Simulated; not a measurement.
Reactions of `B[SiH](O)C=O`.

Computed with an electronic-structure code on PBE0-D4/def2-TZVP structures; ΔE is electronic, products minus reactants. CCSD(T)/CBS is the MP2 limit (def2-TZVPP, def2-QZVPP) plus CCSD(T) − MP2 in def2-TZVPP, frozen cores. This one scheme is used for every species. DFT in def2-TZVPP. For Br, Ge, Se outer-core shells are correlated without core-valence functions, which leaves a few kJ/mol of doubt a bond. Scalar relativity is left out up to krypton. One conformer a species, not always the lowest. Close contacts that the SMILES don't draw, and that count in the energies: Cl···B 2.08 Å in `BC(C)(F)Cl`.

```json
{"reaction": "`B[SiH](O)C=O` + `F[SiH2]Cl` → `B[SiH](O)F` + `O=C[SiH2]Cl`", "CCSD(T)/CBS(def2) (kcal/mol)": "0.6"}
{"reaction": "`B[SiH](O)C=O` + `C=[CH][AlH][OH]` → `B[SiH2]C=O` + `C=[CH][Al]([OH])[OH]`", "CCSD(T)/CBS(def2) (kcal/mol)": "?"}
{"reaction": "`B[SiH](O)C=O` + `COC(C)(F)Cl` → `CO[SiH](O)C=O` + `BC(C)(F)Cl`", "CCSD(T)/CBS(def2) (kcal/mol)": "-44.1"}
{"reaction": "`B[SiH](O)C=O` + `CC(C)(C)O` → `CC(C)(C)OC=O` + `B[SiH2]O`", "CCSD(T)/CBS(def2) (kcal/mol)": "-10.7"}
{"reaction": "`B[SiH](O)C=O` + `[SiH3]BO[SiH3]` → `B[SiH](O)[SiH3]` + `O=CBO[SiH3]`", "CCSD(T)/CBS(def2) (kcal/mol)": "-8.2"}
{"reaction": "`B[SiH](O)C=O` + `CO[CH2][AlH][CH3]` → `B[CH2][AlH][CH3]` + `CO[SiH](O)C=O`", "CCSD(T)/CBS(def2) (kcal/mol)": "-68.5"}
{"reaction": "`B[SiH](O)C=O` + `FB[CH2][GeH3]` → `B[SiH]([GeH3])C=O` + `OCBF`", "CCSD(T)/CBS(def2) (kcal/mol)": "?"}
{"reaction": "`B[SiH](O)C=O` + `CF` → `O=C[SiH](O)CF` + BH₃", "CCSD(T)/CBS(def2) (kcal/mol)": "-0.2"}
{"reaction": "`B[SiH](O)C=O` + H₂Se → `O=C[SeH]` + `B[SiH2]O`", "CCSD(T)/CBS(def2) (kcal/mol)": "-0.6"}
{"reaction": "`B[SiH](O)C=O` + `FC[SiH2]Br` → `O=C[SiH](O)CF` + `B[SiH2]Br`", "CCSD(T)/CBS(def2) (kcal/mol)": "?"}
```

Question: Fill in the missing values. (Estimate.)

Answer: the program gave: `B[SiH](O)C=O` + `C=[CH][AlH][OH]` → `B[SiH2]C=O` + `C=[CH][Al]([OH])[OH]`: -11.2 kcal/mol; `B[SiH](O)C=O` + `FB[CH2][GeH3]` → `B[SiH]([GeH3])C=O` + `OCBF`: +40.9 kcal/mol; `B[SiH](O)C=O` + `FC[SiH2]Br` → `O=C[SiH](O)CF` + `B[SiH2]Br`: -0.6 kcal/mol.

Largest T1 diagnostic: 0.016, for `B[SiH2]C=O`.

Wall-clock times of runs on species here (3 to 17 atoms): PBE0-D4/def2-TZVPP single point (28 runs), 0.45 to 17 s each on 2 to 4 threads, plus one NVIDIA H100 GPU for one of the runs; CCSD(T)/def2-TZVPP single point (28 runs), 0.85 s to 17 min each on 2 to 4 threads, plus one NVIDIA H100 GPU for 2 of the runs. They ran on various AMD EPYC, Arm Neoverse and Intel Xeon processors (where recorded). Some hosts and some GPUs were shared, so the times are rough. The program was a development build.
